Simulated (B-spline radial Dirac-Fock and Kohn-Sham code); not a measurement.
# X-ray scattering factor of Cl⁹⁺

System: the Cl⁹⁺ ion in the configuration [He] 2s2 2p4.

Input of the calculation (task.json; shells as n, l, electrons):

```json
{"items": [{
  "Z": 17,
  "q": 9,
  "cfg": [[1, 0, 2], [2, 0, 2], [2, 1, 4]],
  "A": 35,
  "rrms": 3.3654,
  "do": ["scatter"],
  "s": [0.0, 0.07, 0.09, 0.11, 0.14, 0.17, 0.22, 0.27, 0.33, 0.41, 0.51, 0.63, 0.78, 0.96, 1.19, 1.48, 1.83, 2.26, 2.8, 3.47, 4.29, 5.32, 6.58],
  "pz": [0, 0.1, 0.2, 0.3, 0.4, 0.5, 0.6, 0.8, 1.0, 1.2, 1.4, 1.6, 1.8, 2.0, 2.5, 3.0, 4.0, 5.0, 7.0, 10.0, 15.0, 20.0, 30.0, 40.0, 60.0, 100.0],
  "hv_scatter": [2000, 5000, 8047.8, 10000, 17479.3, 30000, 50000, 200000]
}]}
```

Run with: `python xray_run.py task.json out`

Method: Dirac-Fock densities. Computed with a radial atomic solver. f₀ is the Fourier transform of the spherical electron density, S the Waller-Hartree incoherent function, and s = sin θ/λ.

| s (Å⁻¹) | f₀ | S |
| --- | --- | --- |
| 0 | 8.000 | 0.000 |
| 0.07 | 7.960 | 0.051 |
| 0.09 | 7.934 | 0.084 |
| 0.11 | 7.901 | 0.125 |
| 0.14 | 7.841 | 0.201 |
| 0.17 | 7.767 | 0.293 |
| 0.22 | 7.616 | 0.482 |
| 0.27 | 7.431 | 0.708 |
| 0.33 | 7.172 | 1.022 |
| 0.41 | 6.774 | 1.492 |
| 0.51 | 6.219 | 2.126 |
| 0.63 | 5.515 | 2.892 |
| 0.78 | 4.653 | 3.772 |
| 0.96 | 3.736 | 4.635 |
| 1.19 | 2.833 | 5.418 |
| 1.48 | 2.103 | 6.025 |
| 1.83 | 1.636 | 6.458 |
| 2.26 | 1.356 | 6.814 |
| 2.8 | 1.150 | 7.158 |
| 3.47 | 0.937 | 7.474 |
| 4.29 | 0.705 | 7.719 |
| 5.32 | 0.479 | 7.876 |
| 6.58 | 0.297 | 7.954 |

f₀ starts at the number of electrons, 8, and has fallen to half at s ≈ 0.91 Å⁻¹. The sum of ⟨r²⟩ over the electrons is 1.117 bohr².
